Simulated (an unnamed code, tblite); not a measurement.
Species of one formula, C$_{10}$H$_{16}$O$_{6}$V (doublet), each relaxed with PBE-D4/def2-SVP in the unnamed code.

The xTB rows come from tblite. Correlated methods freeze 21 core orbitals; core or outer-core shells of V are correlated, in sets that lack core-valence functions. Single mean-field runs in def2-TZVP are fitted with def2-universal-jkfit.

Run but left out: HF/STO-3G, HF/def2-SVP, MP2/def2-SVP (A: ⟨S²⟩ 1.49 to 1.65, where a pure state has 0.75).

Other spin states weren't relaxed.

A: VO(H2O)(acac)2 (C10H16O6V)

B: cis-V(OEt)2(malonaldehydate)2 (C₁₀H₁₆O₆V)

Estimate their order by electronic energy at PBE0-D4/def2-TZVP, counted from the lowest.

A (0.00) < B (2.22), in eV.

Do the other levels pick the same lowest one?

All that were run do. Energies above each level's lowest (eV):

```tsv
level	A	B
GFN1-xTB	0.00	0.46
GFN2-xTB	0.00	0.57
PBE-D4/def2-SVP	0.00	1.75
PBE-D4/def2-TZVP	0.00	1.89
r2SCAN-D4/def2-TZVP	0.00	2.02
B97M-V/def2-TZVP	0.00	2.08
PBE0-D4/def2-SVP	0.00	2.15
PBE0-D4/def2-TZVP	0.00	2.22
RPA@PBE/def2-SVP	0.00	2.20
```
Point groups (tolerance 0.1 Å): A Cs, B not assigned.

The unnamed code was a development build.
